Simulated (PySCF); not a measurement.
CHF$_{2}$, charge +1, singlet, geometry from GFN2-xTB (a state made from the parent by changing its charge); BLYP/cc-pVDZ (PySCF).

Here is a job for PySCF.
```python
from pyscf import gto, scf, dft

mol = gto.M(
    atom='''
F    -1.060880   -0.201912    0.010853
C     0.008967    0.418304    0.004075
F     1.051258   -0.246935   -0.015226
H     0.032794    1.529795    0.014903
''',
    basis='cc-pvdz',
    charge=1,
    spin=0,
    verbose=4,
)

mf = dft.RKS(mol)
mf.xc = 'blyp'
mf.kernel()
mf.analyze()
```

What the program printed (banner, timings and long lists left out):

```
PySCF version 2.14.0

[INPUT] verbose = 4
[INPUT] num. atoms = 4
[INPUT] num. electrons = 24
[INPUT] charge = 1
[INPUT] spin (= nelec alpha-beta = 2S) = 0
[INPUT] symmetry False subgroup None
[INPUT] Mole.unit = angstrom
[INPUT] Symbol           X                Y                Z      unit          X                Y                Z       unit  Magmom
[INPUT]  1 F     -1.060880000000  -0.201912000000   0.010853000000 AA   -2.004772651029  -0.381558381263   0.020509197630 Bohr   0.0
[INPUT]  2 C      0.008967000000   0.418304000000   0.004075000000 AA    0.016945174159   0.790479996810   0.007700633958 Bohr   0.0
[INPUT]  3 F      1.051258000000  -0.246935000000  -0.015226000000 AA    1.986589706258  -0.466639520569  -0.028772969973 Bohr   0.0
[INPUT]  4 H      0.032794000000   1.529795000000   0.014903000000 AA    0.061971678529   2.890893576729   0.028162588434 Bohr   0.0

nuclear repulsion = 74.0088103975086
number of shells = 18
number of NR pGTOs = 85
number of NR cGTOs = 47
basis = cc-pvdz
ecp = {}

******** <class 'pyscf.dft.rks.RKS'> ********
method = RKS
initial guess = minao
damping factor = 0
level_shift factor = 0
DIIS = <class 'pyscf.scf.diis.CDIIS'>
diis_start_cycle = 1
diis_space = 8
diis_damp = 0
SCF conv_tol = 1e-09
SCF conv_tol_grad = None
SCF max_cycles = 50
direct_scf = True
direct_scf_tol = 1e-13
XC library pyscf.dft.libxc version 7.1.2
    S. Lehtola, C. Steigemann, M. J. T. Oliveira, and M. A. L. Marques,  SoftwareX 7, 1–5 (2018)
XC functionals = blyp
    A. D. Becke,  Phys. Rev. A 38, 3098 (1988)
    C. Lee, W. Yang, and R. G. Parr,  Phys. Rev. B 37, 785 (1988)
    B. Miehlich, A. Savin, H. Stoll, and H. Preuss,  Chem. Phys. Lett. 157, 200 (1989)
radial grids:
    Treutler-Ahlrichs [JCP 102, 346 (1995); DOI:10.1063/1.469408] (M4) radial grids

becke partition: Becke, JCP 88, 2547 (1988); DOI:10.1063/1.454033
pruning grids: <function nwchem_prune>
grids dens level: 3
symmetrized grids: False
atomic radii adjust function: <function treutler_atomic_radii_adjust>
small_rho_cutoff = 0
Set gradient conv threshold to 3.16228e-05
Initial guess from minao.
tot grids = 52456
init E= -238.81845950416
  HOMO = -0.409491747105858  LUMO = -0.0987281096011365  gap/eV = 8.45631
cycle= 1 E= -237.888014944939  delta_E= 0.93  |g|= 0.706  |ddm|= 1.92
  HOMO = -0.658143018140529  LUMO = -0.502496912827846  gap/eV = 4.23535
cycle= 2 E= -237.506078058118  delta_E= 0.382  |g|= 1.67  |ddm|= 1.29
  HOMO = -0.717386557381531  LUMO = -0.462722198977354  gap/eV = 6.92977
cycle= 3 E= -237.984988293388  delta_E= -0.479  |g|= 0.096  |ddm|= 0.881
  HOMO = -0.699387262601659  LUMO = -0.442826011142901  gap/eV = 6.98139
cycle= 4 E= -237.986498946818  delta_E= -0.00151  |g|= 0.024  |ddm|= 0.0787
  HOMO = -0.702370660862336  LUMO = -0.447043087788554  gap/eV = 6.94782
cycle= 5 E= -237.9865951074  delta_E= -9.62e-05  |g|= 0.0037  |ddm|= 0.0171
  HOMO = -0.702049331004397  LUMO = -0.44651370093877  gap/eV = 6.95348
cycle= 6 E= -237.986598076949  delta_E= -2.97e-06  |g|= 0.000431  |ddm|= 0.00243
  HOMO = -0.702073816742631  LUMO = -0.446519741068701  gap/eV = 6.95398
cycle= 7 E= -237.986598108355  delta_E= -3.14e-08  |g|= 2.81e-05  |ddm|= 0.000243
  HOMO = -0.702072929187525  LUMO = -0.446518384289055  gap/eV = 6.95399
cycle= 8 E= -237.986598108291  delta_E= 6.42e-11  |g|= 3.32e-05  |ddm|= 3.14e-05
  HOMO = -0.702072689126208  LUMO = -0.446518105910541  gap/eV = 6.95399
cycle= 9 E= -237.986598108476  delta_E= -1.85e-10  |g|= 3.09e-06  |ddm|= 1.98e-05
  HOMO = -0.702072161335227  LUMO = -0.446517503888776  gap/eV = 6.95400
Extra cycle  E= -237.986598108469  delta_E= 7.5e-12  |g|= 7.35e-06  |ddm|= 5.8e-06
converged SCF energy = -237.986598108469
**** SCF Summaries ****
Total Energy =                        -237.986598108468513
Nuclear Repulsion Energy =              74.008810397508611
One-electron Energy =                 -467.592943855036651
Two-electron Energy =                  155.597535349059513
Two-electron Coulomb Energy =          181.905480056719909
DFT Exchange-Correlation Energy =      -26.307944707660390
HOMO-LUMO gap [eV] =                     6.953996432984249
**** MO energy ****
MO #1   energy= -24.7229341670167  occ= 2
MO #2   energy= -24.7229272718682  occ= 2
MO #3   energy= -10.5013213742619  occ= 2
MO #4   energy= -1.58206440697656  occ= 2
MO #5   energy= -1.51640742183284  occ= 2
MO #6   energy= -0.96582053287875  occ= 2
MO #7   energy= -0.877281056442968 occ= 2
MO #8   energy= -0.874000408735948 occ= 2
MO #9   energy= -0.832169207642465 occ= 2
MO #10  energy= -0.740402406563448 occ= 2
MO #11  energy= -0.714184713069888 occ= 2
MO #12  energy= -0.702072161335227 occ= 2
MO #13  energy= -0.446517503888776 occ= 0
MO #14  energy= -0.221519221543053 occ= 0
MO #15  energy= -0.150098596156681 occ= 0
MO #16  energy= -0.144777207992198 occ= 0
MO #17  energy= 0.0871815443742054 occ= 0
MO #18  energy= 0.108280278468913  occ= 0
MO #19  energy= 0.130848856037358  occ= 0
MO #20  energy= 0.196072560008826  occ= 0
 ** Mulliken pop on meta-lowdin orthogonal AOs  **
 ** Mulliken pop  **
 ** Mulliken atomic charges  **
charge of    0F =      0.03053
charge of    1C =      0.70927
charge of    2F =      0.03053
charge of    3H =      0.22967

WARN: System has nonzero charge 1; the dipole moment is origin-dependent.
Location of origin: [0. 0. 0.]

Dipole moment(X, Y, Z, Debye):  0.05168,  2.41169,  0.02350
```
